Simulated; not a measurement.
All-electron atom: Be1.75+ in 2s(up 0.5, down 0.5) 1s(up 0.75, down 0.5) (fractional occupations, a model configuration).

All-electron calculation, scalar-relativistic Kohn-Sham, r2SCAN, spin-polarised, spherical densities, finite nucleus; meta-GGA in the generalised Kohn-Sham scheme; Fermi nuclear charge, rms radius 2.519 fm. Program: a radial shooting solver on a logarithmic mesh with Libxc functionals.

Energy parts (eV):
total: -285.905
kinetic: 284.965
electron-nucleus: -608.332
Hartree: 80.020
exchange-correlation: -42.559

Orbitals (lengths in bohr, moments of r in powers of bohr; r(90%) holds 90 % of the orbital's charge):
| orbital | occ. | eigenvalue (eV) | r(90%) |
|---|---|---|---|
| 1s up | 0.75 | -158.4039 | 0.696 |
| 1s down | 0.5 | -153.5403 | 0.705 |
| 2s up | 0.5 | -24.8302 | 2.89 |
| 2s down | 0.5 | -24.6405 | 2.91 |

The highest occupied level is 2s down at -24.640 eV. The electron density at the nucleus is 25.4 e/bohr^3 (large components only). Summed over all electrons, <r^2> = 4.457 bohr^2, which gives a Langevin (diamagnetic) susceptibility term of -3.53 x 10^-6 cm^3/mol. The spin density at the nucleus is 5.053 e/bohr^3 (2s 0.004, 1s 5.050). Spin moment in Bohr magnetons: 0.25.

The calculation behind this took 0.1 s of wall time on one thread (processor not recorded).
